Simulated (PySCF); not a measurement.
Isomers of C5H3F4O (doublet state), one GFN2-xTB conformer each. Single-point energies are computed at B3LYP/pcH-1 (PySCF, gas phase, no added dispersion term), electronic only. GFN2-xTB treats the open shell by occupation alone, and not every SCF solution was tested for stability.

```tsv
SMILES	GFN2-xTB relative energy (kcal/mol)
FC1=COC[C]1C(F)(F)F	0.0
FC1=CO[CH][C@H]1C(F)(F)F	12.5
C=CO/C(F)=[C]\C(F)(F)F	58.9
FC1=[C]OC[C@H]1C(F)(F)F	39.7
```

Conformers: `[CH2:1]=[CH:2][O:3]/[C:4]([F:5])=[C:6]\[C:7]([F:8])([F:9])[F:10]` (doublet state) with C1–C2–O3–C4 -2°, C2–O3–C4–F5 -55°; `[F:1][C:2]1=[C:3][O:4][CH2:5][C@H:6]1[C:7]([F:8])([F:9])[F:10]` (doublet state) with C2–C3–O4–C5 5°, C3–O4–C5–C6 -17°, O4–C5–C6–C7 -100°, F1–C2–C6–C5 171°.

Problem. What does B3LYP/pcH-1 give for the same structures?

Solution. 
```csv
SMILES,B3LYP/pcH-1 E (Eh),B3LYP/pcH-1 (kcal/mol),GFN2-xTB (kcal/mol),point group
FC1=COC[C]1C(F)(F)F,-666.89138,0.0,0.0,C1
FC1=CO[CH][C@H]1C(F)(F)F,-666.86870,14.2,12.5,C1
FC1=[C]OC[C@H]1C(F)(F)F,-666.82713,40.3,39.7,C1
C=CO/C(F)=[C]\C(F)(F)F,-666.81873,45.6,58.9,C1
```

Both levels put the same isomer lowest; measured from each level's own lowest isomer, the values differ by up to 13.3 kcal/mol (C=CO/C(F)=[C]\C(F)(F)F: 58.9 against 45.6).

Run times: 4 timed runs behind this (inputs of 13 atoms) took 65 to 98 s of wall time each, on one thread of various AMD EPYC, Arm Neoverse and Intel Xeon processors. The hosts were shared with other jobs.
